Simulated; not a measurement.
Reactions of C3H5NSe, SMILES `C=CN=C[SeH]`.

Program: an electronic-structure code. Geometries: PBE0-D4/def2-TZVP. ΔE: electronic, gas phase. CBS: MP2 limit from def2 TZ/QZ plus the TZ coupled-cluster correction, frozen cores. This one scheme is used for every species. Double bonds are as drawn, so ΔE can hold a change between cis and trans. DFT in def2-TZVPP. For Se outer-core shells are correlated without core-valence functions, which leaves a few kJ/mol of doubt a bond. Scalar relativity is left out up to krypton. Each species was taken in one conformer, which may not be the lowest.

```
                                               reaction  HF/CBS(def2) (kJ/mol)  ωB97M-V (kJ/mol)  MP2/CBS(def2) (kJ/mol)  PBE-D4 (kJ/mol)  CCSD(T)/CBS(def2) (kJ/mol)
        `C=C/N=C\[SeH]` + `OBS` → `C=CSBO` + `N=C[SeH]`                     14                16                      19               21                          17
`C=C/N=C\[SeH]` + `FC(F)F` → `FC(F)(F)[SeH]` + `C=CN=C`                     33                35                      51               46                          42
        `C=C/N=C\[SeH]` + `NCF` → `C=CNCF` + `N=C[SeH]`                      1                 7                      18               15                          14
`C=C/N=C\[SeH]` + `CC(F)F` → `CC(F)(F)[SeH]` + `C=CN=C`                     23                26                      35               36                          28
        `C=C/N=C\[SeH]` + `CNC` → `CNC[SeH]` + `C=CN=C`                      2                18                      23               30                          17
```

Largest T1 diagnostic: 0.014, for `C=CSBO`.

Wall-clock times of runs on species here (5 to 11 atoms): PBE-D4/def2-TZVPP single point (13 runs), 0.65 to 2.8 s each; B97M-V/def2-TZVPP single point (9 runs), 2.1 to 8 s each; PBE0-D4/def2-TZVP relaxation (13 runs), 3.8 to 45 s each; CCSD(T)/def2-TZVPP single point (13 runs), 4.3 s to 3.8 min each. They ran on 2 to 4 threads of various Arm Neoverse and Intel Xeon processors (where recorded). Some hosts were shared, so the times are rough. The program was a development build.
